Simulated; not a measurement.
Reactions of H8S2Si3 (`[SiH3]S[SiH2]S[SiH3]`).

Calculated with an electronic-structure code (gas phase, PBE0-D4/def2-TZVP geometries, no zero-point term in ΔE). CCSD(T)/CBS adds triple-zeta CCSD(T) − MP2 to the extrapolated MP2 energy (def2 sets, frozen cores). This one scheme is used for every species. Functionals use def2-TZVPP. B3LYP here is the variant with VWN-RPA as its local correlation; programs differ in this. For Br, Ge outer-core shells are correlated without core-valence functions, which leaves a few kJ/mol of doubt a bond. Scalar relativity is left out up to krypton. One conformer a species, not always the lowest.

| reaction | r2SCAN-D4 (kJ/mol) | B3LYP-D4 (kJ/mol) |
| --- | --- | --- |
| `[SiH3]S[SiH2]S[SiH3]` + `[OH][Zn][O][SiH3]` → `[SiH3][O][Zn][O][SiH3]` + `[SiH3]S[SiH2]S` | -32 | -35 |
| `[SiH3]S[SiH2]S[SiH3]` + `[BH2][GeH2][SiH3]` → `[BH2][GeH2][SiH2][SiH3]` + `[SiH3]S[SiH2]S` | 58 | 61 |
| `[SiH3]S[SiH2]S[SiH3]` + `NCCO` → `NC[SiH2]S[SiH3]` + `OCS[SiH3]` | 101 | 102 |
| `[SiH3]S[SiH2]S[SiH3]` + `OBN[SiH3]` → `OBN([SiH3])[SiH3]` + `[SiH3]S[SiH2]S` | 26 | 24 |
| `[SiH3]S[SiH2]S[SiH3]` + `C#CC(C)F` → `C#C[SiH2]S[SiH3]` + `CC(F)S[SiH3]` | 59 | 59 |
| `[SiH3]S[SiH2]S[SiH3]` + `[OH][Al]([Cl])[Br]` → `[SiH3][O][Al]([Cl])[Br]` + `[SiH3]S[SiH2]S` | -34 | -39 |
| `[SiH3]S[SiH2]S[SiH3]` + `[OH][Al]([OH])[SH]` → `[OH][Al]([SH])[O][SiH3]` + `[SiH3]S[SiH2]S` | -39 | -43 |
| `[SiH3]S[SiH2]S[SiH3]` + `BO[SiH2]N` → `BO[SiH](N)[SiH3]` + `[SiH3]S[SiH2]S` | 72 | 74 |
| `[SiH3]S[SiH2]S[SiH3]` + `O[SiH](F)F` → `F[SiH](F)O[SiH3]` + `[SiH3]S[SiH2]S` | -30 | -36 |
| `[SiH3]S[SiH2]S[SiH3]` + `[AlH2][SH]` → `[SiH3]S[SiH2]S` + `[AlH2][S][SiH3]` | 9 | 12 |

(1) Give the CCSD(T)/CBS values in the same order. (An estimate is asked.)

Largest T1 diagnostic: 0.016, for `[OH][Zn][O][SiH3]`.

## Answers

(1) The calculation gave: -36, 62, 109, 22, 58, -37, -40, 78, -33, 10 kJ/mol.

Wall-clock times of runs on species here (5 to 14 atoms): PBE0-D4/def2-TZVPP single point (24 runs), 1.4 to 7.5 s each on 2 to 4 threads, plus one NVIDIA H100 GPU for 3 of the runs; PBE0-D4/def2-TZVP vibrational analysis (15 runs), 32 s to 4.9 min each on 2 to 4 threads, plus one NVIDIA H100 GPU for one of the runs. They ran on various AMD EPYC, Arm Neoverse and Intel Xeon processors (where recorded). Some hosts and some GPUs were shared, and the program was a development build.
